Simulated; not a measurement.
Isoelectronic series with 66 electrons, all held in the configuration [Kr] 4d10 4f14 5s2 5p4, which need not be the ground one along the series. Method: Dirac Kohn-Sham, PBE, spin-unpolarised, spherical densities, finite nucleus; open shells fill j = l - 1/2 first; Fermi nuclear charge, rms radius of each element as measured or else 0.836 A^(1/3) + 0.57 fm; computed with a radial shooting solver on a logarithmic mesh with Libxc functionals. Total energies (hartree) and mean radii <r> (bohr) (* marks an orbital that is empty in some or all of the ions):

| ion | E (hartree) | 6s1/2* | 5d5/2* | 5d3/2* | 5p3/2 | 5p1/2 | 5s1/2 | 4f7/2 |
|---|---|---|---|---|---|---|---|---|
| U26+ | -27793.5434 | 1.061 | 0.7468 | 0.7318 | 0.6969 | 0.6419 | 0.6269 | 0.3475 |
| Bk31+ | -31780.2137 | 0.9401 | 0.6666 | 0.6521 | 0.6288 | 0.5738 | 0.5636 | 0.3146 |
| No36+ | -36146.0878 | 0.8423 | 0.6029 | 0.5886 | 0.5731 | 0.5172 | 0.5104 | 0.2879 |
| Bh41+ | -40933.9748 | 0.7611 | 0.5508 | 0.5365 | 0.5265 | 0.4691 | 0.4648 | 0.2657 |
| Cn46+ | -46198.0454 | 0.6922 | 0.5072 | 0.4929 | 0.4868 | 0.4272 | 0.4249 | 0.2468 |
| Ts51+ | -52013.1874 | 0.6325 | 0.4702 | 0.4558 | 0.4525 | 0.3900 | 0.3896 | 0.2305 |

Timing: 6 timed runs behind this took 0.15 to 0.22 s of wall time each (median 0.16 s), on one thread (processor not recorded).
